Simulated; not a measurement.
Reactions of C2H10OSi2, SMILES `O[SiH2]CC[SiH3]`.

Computed with an electronic-structure code on PBE0-D4/def2-TZVP structures; ΔE is electronic, products minus reactants. CBS: MP2 limit from def2 TZ/QZ plus the TZ coupled-cluster correction, frozen cores. This one scheme is used for every species, atoms too. Functionals use def2-TZVPP. Open shells (•) are unrestricted, without spin–orbit coupling. Spin–orbit coupling would lower the free atoms: a little for C, O, Si. For Ga, Ge outer-core shells are correlated without core-valence functions, so the limit isn't a true one: a few kJ/mol of doubt a bond, and 10 to 20 or more in all where bonds break to atoms. Scalar relativity is left out up to krypton. One conformer a species, not always the lowest. Close contacts that the SMILES don't draw, and that count in the energies: H···Ga 2.03 Å in `[SiH3]CC[SiH2][SiH2][GaH2]`.

```
                                                               reaction  HF/CBS(def2) (kJ/mol)  PBE-D4 (kJ/mol)  ωB97M-V (kJ/mol)
`O[SiH2]CC[SiH3]` + `S[CH2][GeH3]` → `[SiH3]S[CH2][GeH3]` + `CC[SiH2]O`                    -73              -63               -62
                   `O[SiH2]CC[SiH3]` + CH₃OH → `COC[SiH2]O` + `C[SiH3]`                     28               35                35
                        `O[SiH2]CC[SiH3]` + H₂ → `[SiH3]CC[SiH3]` + H₂O                     59               66                72
                          `O[SiH2]CC[SiH3]` → 2 C• + 10 H• + O• + 2 Si•                   4002             5315              5316
                            `O[SiH2]CC[SiH3]` + H₂ → `CC[SiH2]O` + SiH₄                    -63              -25               -30
    `O[SiH2]CC[SiH3]` + `N[SiH](N)N` → `N[SiH](N)N[SiH3]` + `CC[SiH2]O`                    -81              -56               -64
                   `O[SiH2]CC[SiH3]` → `[CH2][SiH3]`• + `[CH2][SiH2]O`•                    215              369               371
`O[SiH2]CC[SiH3]` + `[SiH3][GaH2]` → `[SiH3]CC[SiH2][SiH2][GaH2]` + H₂O                    123               33                65
```

**Question.** Give the CCSD(T)/CBS values in the same order. (An estimate is asked.)

**Answer.** Computed: -66, 40, 68, 5314, -29, -65, 369, 53 kJ/mol.

Largest T1 diagnostic: 0.013, for `[SiH3][GaH2]`.

Wall times of runs on species here (2 to 19 atoms): PBE-D4/def2-TZVPP single point (17 runs), 0.1 to 4 s each on 2 to 4 threads, plus one NVIDIA H100 GPU for 2 of the runs; B97M-V/def2-TZVPP single point (15 runs), 0.15 to 14 s each on 2 to 4 threads, plus one NVIDIA H100 GPU for 2 of the runs; PBE0-D4/def2-TZVP relaxation (17 runs), 0.15 to 42 s each on 2 to 4 threads, plus one NVIDIA H100 GPU for 2 of the runs; PBE0-D4/def2-TZVP vibrational analysis (14 runs), 0.15 s to 3.5 min each on 2 to 4 threads, plus one NVIDIA H100 GPU for one of the runs. They ran on various AMD EPYC, Arm Neoverse and Intel Xeon processors (where recorded). Some hosts and some GPUs were shared with other jobs. The program was a development build.
